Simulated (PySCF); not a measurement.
## Atomic charges against the basis set

Compound: C₂H₈BFSi.
Numbering: `[BH2:1][C@H:2]([SiH3:3])[CH2:4][F:5]` (hydrogens: H6, H7 on B1; H8 on C2; H9, H10, H11 on Si3; H12, H13 on C4)

Cartesian coordinates in Å at the PBE0-D3(BJ)/def2-SVP level; atoms count from 1:
```
atom  x, y, z in Å
B1     0.012    1.589    0.033
C2    -0.423    0.169    0.424
Si3    1.357   -0.575    0.253
C4    -1.359   -0.599   -0.475
F5    -1.225   -1.962   -0.287
H6     0.083    1.902   -1.137
H7     0.367    2.380    0.874
H8    -0.681    0.050    1.489
H9     2.376    0.519    0.346
H10    1.494   -1.219   -1.082
H11    1.601   -1.544    1.356
H12   -2.410   -0.339   -0.260
H13   -1.157   -0.376   -1.536
```

PBE0 throughout (PySCF), one geometry, spherical d and f functions. Geometry: PBE0-D3(BJ)/def2-SVP, one conformer, isolated molecule. Atoms taken as equivalent share a column and are averaged. The first 7 of 10 kinds of atom are listed.

Mulliken charges (e):

```json
{"basis": "STO-3G", "functions": "37", "B1": "+0.113", "C2": "-0.307", "Si3": "+0.538", "C4": "-0.042", "F5": "-0.124", "H6/H7": "-0.052", "H8": "+0.080"}
{"basis": "6-31G", "functions": "65", "B1": "+0.144", "C2": "-0.676", "Si3": "+0.547", "C4": "+0.037", "F5": "-0.342", "H6/H7": "-0.017", "H8": "+0.224"}
{"basis": "pcSseg-0", "functions": "65", "B1": "+0.180", "C2": "-1.183", "Si3": "+0.498", "C4": "+0.054", "F5": "-0.386", "H6/H7": "+0.060", "H8": "+0.303"}
{"basis": "6-31G*", "functions": "90", "B1": "+0.015", "C2": "-0.494", "Si3": "+0.355", "C4": "+0.038", "F5": "-0.337", "H6/H7": "+0.006", "H8": "+0.214"}
{"basis": "cc-pVDZ", "functions": "114", "B1": "-0.034", "C2": "-0.238", "Si3": "+0.213", "C4": "+0.240", "F5": "-0.247", "H6/H7": "-0.008", "H8": "+0.057"}
{"basis": "def2-SVP", "functions": "114", "B1": "+0.001", "C2": "-0.405", "Si3": "+0.332", "C4": "+0.304", "F5": "-0.283", "H6/H7": "-0.001", "H8": "+0.094"}
{"basis": "6-311+G(2d,p)", "functions": "191", "B1": "-0.016", "C2": "-0.250", "Si3": "+0.349", "C4": "-0.227", "F5": "-0.242", "H6/H7": "+0.012", "H8": "+0.164"}
{"basis": "aug-cc-pVDZ", "functions": "191", "B1": "-1.521", "C2": "+0.266", "Si3": "-1.032", "C4": "+1.004", "F5": "-0.455", "H6/H7": "+0.747", "H8": "-0.350"}
{"basis": "def2-TZVP", "functions": "209", "B1": "-0.128", "C2": "-0.165", "Si3": "+0.125", "C4": "+0.020", "F5": "-0.230", "H6/H7": "+0.023", "H8": "+0.118"}
{"basis": "IGLO-III", "functions": "264", "B1": "+0.177", "C2": "-0.487", "Si3": "+0.685", "C4": "-0.003", "F5": "-0.271", "H6/H7": "-0.039", "H8": "+0.179"}
{"basis": "cc-pVTZ", "functions": "266", "B1": "-0.132", "C2": "-0.201", "Si3": "+0.146", "C4": "+0.119", "F5": "-0.230", "H6/H7": "+0.032", "H8": "+0.107"}
```

IAO charges (e):

```
        basis  functions      B1      C2     Si3      C4      F5   H6/H7      H8
       STO-3G         37  +0.016  -0.484  +0.645  -0.089  -0.149   0.000  +0.140
        6-31G         65  -0.026  -0.470  +0.475  +0.015  -0.313  +0.017  +0.167
     pcSseg-0         65  -0.033  -0.490  +0.466  +0.022  -0.303  +0.018  +0.169
       6-31G*         90  -0.009  -0.492  +0.603  +0.054  -0.320  +0.009  +0.159
      cc-pVDZ        114  -0.026  -0.485  +0.595  +0.051  -0.323  +0.014  +0.159
     def2-SVP        114  -0.017  -0.489  +0.616  +0.057  -0.324  +0.010  +0.158
6-311+G(2d,p)        191  -0.023  -0.499  +0.627  +0.048  -0.338  +0.014  +0.164
  aug-cc-pVDZ        191  -0.025  -0.488  +0.596  +0.049  -0.338  +0.015  +0.162
    def2-TZVP        209  -0.023  -0.503  +0.636  +0.052  -0.337  +0.014  +0.164
     IGLO-III        264  -0.024  -0.502  +0.635  +0.049  -0.339  +0.015  +0.164
      cc-pVTZ        266  -0.024  -0.500  +0.621  +0.051  -0.335  +0.014  +0.164
```

Some averages cover members that differ in this geometry, most widely: H6/H7, Mulliken in aug-cc-pVDZ +0.705 to +0.788 e.

Question: Which scheme is steadiest as the basis changes?

Answer: Largest range over the bases for any column: IAO 0.19 e, Mulliken 1.72 e. IAO charges move least and Mulliken charges most, counted in e. Without the minimal STO-3G basis the ranges are IAO 0.17, Mulliken 1.72 e.

Question: How much do the charges still move between the two largest bases, IGLO-III and cc-pVTZ?

Answer: At most, over all atoms: Mulliken 0.539 e, IAO 0.014 e.

Question: What do the same runs give for the total energy, the frontier levels and the dipole moment?

Answer: 
```csv
basis,energy (Eh),HOMO (eV),LUMO (eV),μ (D)
STO-3G,-488.7994,-5.18,2.26,0.49
6-31G,-494.7207,-8.72,-1.00,0.91
pcSseg-0,-494.0064,-8.96,-1.37,0.95
6-31G*,-494.7966,-8.62,-1.00,0.69
cc-pVDZ,-494.8271,-8.69,-1.23,0.66
def2-SVP,-494.5774,-8.77,-1.29,0.68
"6-311+G(2d,p)",-494.8953,-8.82,-1.43,0.81
aug-cc-pVDZ,-494.8447,-8.79,-1.40,0.77
def2-TZVP,-494.9136,-8.79,-1.39,0.74
IGLO-III,-494.9201,-8.80,-1.42,0.76
cc-pVTZ,-494.9079,-8.77,-1.36,0.71
```

The dipole is fixed by the density alone, so its range of 0.46 D shows that the density itself changes with the basis, not only its division among atoms.

Timing: 11 timed runs behind this (inputs of 13 atoms) took 3 to 33 s of wall time each (median 9.8 s), on one thread of Arm Neoverse V1. Among them: PBE0/STO-3G NMR shielding, 3 s; PBE0/6-31G NMR shielding, 5.7 s; PBE0/def2-SVP NMR shielding, 9 s; PBE0/6-311+G(2d,p) NMR shielding, 20 s; PBE0/def2-TZVP NMR shielding, 23 s; PBE0/cc-pVTZ NMR shielding, 33 s. This isn't a like-for-like benchmark. The hosts were shared with other jobs.
